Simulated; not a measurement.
Si, configuration [Ne] 3s2 3p2 (the NIST ground configuration).

Calculated with a radial shooting solver on a logarithmic mesh with Libxc functionals: non-relativistic Kohn-Sham, TPSS, spin-polarised, spherical densities, point nucleus; open shells are filled with parallel spins first; meta-GGA in the generalised Kohn-Sham scheme.

Energy parts (eV):
| part | energy |
|---|---|
| total | -7874.831 |
| kinetic | 7863.158 |
| electron-nucleus | -18765.632 |
| Hartree | 3593.872 |
| exchange-correlation | -566.228 |

Orbitals (lengths in bohr, moments of r in powers of bohr):
[
 {"orbital": "1s up", "occ.": "1", "eigenvalue (eV)": "-1788.066", "<r^4>": "0.0007239"},
 {"orbital": "1s down", "occ.": "1", "eigenvalue (eV)": "-1787.905", "<r^4>": "0.0007236"},
 {"orbital": "2s up", "occ.": "1", "eigenvalue (eV)": "-140.1312", "<r^4>": "0.2757"},
 {"orbital": "2s down", "occ.": "1", "eigenvalue (eV)": "-139.9763", "<r^4>": "0.2746"},
 {"orbital": "2p up", "occ.": "3", "eigenvalue (eV)": "-95.9217", "<r^4>": "0.2983"},
 {"orbital": "2p down", "occ.": "3", "eigenvalue (eV)": "-95.6997", "<r^4>": "0.2954"},
 {"orbital": "3s up", "occ.": "1", "eigenvalue (eV)": "-11.6022", "<r^4>": "50.28"},
 {"orbital": "3s down", "occ.": "1", "eigenvalue (eV)": "-9.5828", "<r^4>": "55.85"},
 {"orbital": "3p up", "occ.": "2", "eigenvalue (eV)": "-4.6920", "<r^4>": "147.2"},
 {"orbital": "3p down", "occ.": "0", "eigenvalue (eV)": "-2.9651", "<r^4>": "220.4"}
]

The highest occupied level is 3p up at -4.692 eV. For comparison, the ionisation energy in NIST's Atomic Spectra Database is 8.152 eV (measured). In exact Kohn-Sham theory the highest level is minus the ionisation energy, but local and semilocal functionals leave it too shallow, through self-interaction and a potential that decays too fast; potentials with the right tail come closer. Summed over all electrons, <r^2> = 31.73 bohr^2, which gives a Langevin (diamagnetic) susceptibility term of -25.1 x 10^-6 cm^3/mol. The electron density at the nucleus is 1768 e/bohr^3. The spin density at the nucleus is -0.06060 e/bohr^3 (1s -0.06139, 2s 0.06021, 3s -0.05942), a Fermi contact field of -3.18 T.

Time and hardware: the calculation behind this took 0.19 s of wall time on one thread (processor not recorded).
